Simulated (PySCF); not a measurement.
Spinor energies of At(54+) (astatine, charge +54)

Start: [Ar] 3d10 4s2 4p1; 4p1/2 filled at m_j = +1/2. Calculated with PySCF 2.14 in an uncontracted even-tempered set (16 s from 8.6 bohr⁻², ratio 2.8; 13 p from 11 bohr⁻², ratio 2.8; 8 d from 20 bohr⁻², ratio 2.8; 4 f from 46 bohr⁻², ratio 3): generalised Hartree-Fock with the X2C-1e Hamiltonian and a Gaussian nucleus; one run each with spin-orbit coupling (SO) switched off, then screened by Boettger's factors.

| spinor shell | electrons | ε, spin-free (eV) | ε, screened SO (eV) | weight of nominal j (screened SO) | rms radius, screened SO (bohr) |
| --- | --- | --- | --- | --- | --- |
| 1s1/2 | 2 | -99382.3 | -99331.5 | 1.000 | 0.0172 |
| 2s1/2 | 2 | -20660.1 | -20642.8 | 1.000 | 0.0693 |
| 2p1/2 | 2 | -18056.2 | -19955.2 | 1.000 | 0.0584 |
| 2p3/2 | 4 | -18056.2 | -17338.1 | 1.000 | 0.0671 |
| 3s1/2 | 2 | -7248.5 | -7241.7 | 1.000 | 0.175 |
| 3p1/2 | 2 | -6491.3 | -6941.9 | 1.000 | 0.166 |
| 3p3/2 | 4 | -6491.3 | -6314.7 | 1.000 | 0.182 |
| 3d3/2 | 4 | -5773.8 | -5849.8 | 1.000 | 0.158 |
| 4s1/2 | 2 | -3486.1 | -3484.0 | 1.000 | 0.362 |
| 4p1/2 | 1 | -3231.5 | -3378.6 | 1.000 | 0.351 |

Question: Where does 3d5/2 lie, and what is the 3d spin-orbit splitting (screened SO)?

Answer: At -5717.0 eV, 132.80 eV above 3d3/2.

```
   quantity     spin-free   screened SO
E (hartree)  -20568.32481  -20620.13880
        M_J           1/2           1/2
       ⟨J²⟩         1.121         0.751
       ⟨L²⟩         2.002         2.099
       ⟨S²⟩         0.751         0.847
```

Each row is a mean over spinors that exchange with the open shell spreads, by up to 8.737 eV (3p1/2).

Breit and QED terms are absent; they matter most for the inner s and p1/2 levels.

Densities and radii are taken from the X2C orbitals without a picture-change correction, which distorts them close to the nucleus.

Without spin-orbit coupling the j labels of p, d and f shells carry no meaning; the spin-free column gives the mean over the occupied spinors of each nl shell, and its ⟨J²⟩ belongs to a mixture of degenerate components.
